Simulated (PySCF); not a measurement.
Isomers of C4H7ClSi.

All values: CAM-B3LYP/def2-SVPD (PySCF) at GFN2-xTB geometries, gas phase, one conformer each. Core orbitals are frozen in the response; Δα² is half the sum of the squared differences of the principal polarisabilities.

(1) Rank by HOMO–LUMO gap, lowest first.
A. `C=C1C[SiH](Cl)C1`
B. `C[SiH2]C#CCCl`
C. `[Cl:1][CH2:2]/[CH:3]=[C:4]1/[CH2:5][SiH2:6]1` with Cl1–C2–C3–C4 108°

(2) Rank by HOMO energy, lowest first.
A. `Cl[C@H]1C=CC[SiH2]1`
B. `C1[SiH](CC1=C)Cl`
C. `[Cl:1][CH2:2]/[CH:3]=[C:4]1\[CH2:5][SiH2:6]1` with Cl1–C2–C3–C4 -112°
D. `C[SiH2]C#CCCl`

Results:

(1) C (9.01 eV), A (9.41 eV), B (9.60 eV).

(2) D (-9.34 eV), A (-8.83 eV), C (-8.70 eV), B (-8.58 eV).

All values together:

```csv
SMILES,μ (D),HOMO (eV),LUMO (eV),α (Å³),Δα (Å³)
ClC/C=C1\C[SiH2]1,2.49,-8.70,0.22,13.78,7.97
C=C1C[SiH](Cl)C1,1.00,-8.58,0.83,12.48,5.85
ClCC1=CC[SiH2]1,2.17,-8.86,0.63,12.72,4.04
[SiH3]C[C@@H]1C=C1Cl,1.43,-8.51,0.85,12.69,3.88
C[SiH2]C#CCCl,1.29,-9.34,0.25,13.35,6.92
Cl[SiH2][C@H]1C=CC1,1.67,-8.61,0.90,12.15,3.79
C[C@@H]1C=C1[SiH2]Cl,1.65,-8.78,0.14,12.40,3.79
ClC/C=C1/C[SiH2]1,2.45,-8.80,0.22,13.74,6.33
Cl[C@H]1C=CC[SiH2]1,2.42,-8.83,0.68,12.41,3.74
```

Conformers: `[Cl:1][CH2:2]/[CH:3]=[C:4]1\[CH2:5][SiH2:6]1` with Cl1–C2–C3–C4 -112°; `[Cl:1][CH2:2][C:3]1=[CH:4][CH2:5][SiH2:6]1` with Cl1–C2–C3–C4 119°; `[SiH3:1][CH2:2][C@@H:3]1[CH:4]=[C:5]1[Cl:6]` with Si1–C2–C3–C4 145°; `[Cl:1][SiH2:2][C@H:3]1[CH:4]=[CH:5][CH2:6]1` with Cl1–Si2–C3–C4 -170°; `[CH3:1][C@@H:2]1[CH:3]=[C:4]1[SiH2:5][Cl:6]` with C3–C4–Si5–Cl6 -127°; `[Cl:1][CH2:2]/[CH:3]=[C:4]1/[CH2:5][SiH2:6]1` with Cl1–C2–C3–C4 108°.

Timing: 9 timed runs behind this (TDDFT CAM-B3LYP/def2-SVPD; inputs of 13 atoms) needed 40 s to 1.9 min of wall time each (median 88 s), on one thread of Intel Xeon at 2.5 GHz or Intel Xeon at 2.7 GHz. The hosts were shared with other jobs, which can slow a run.
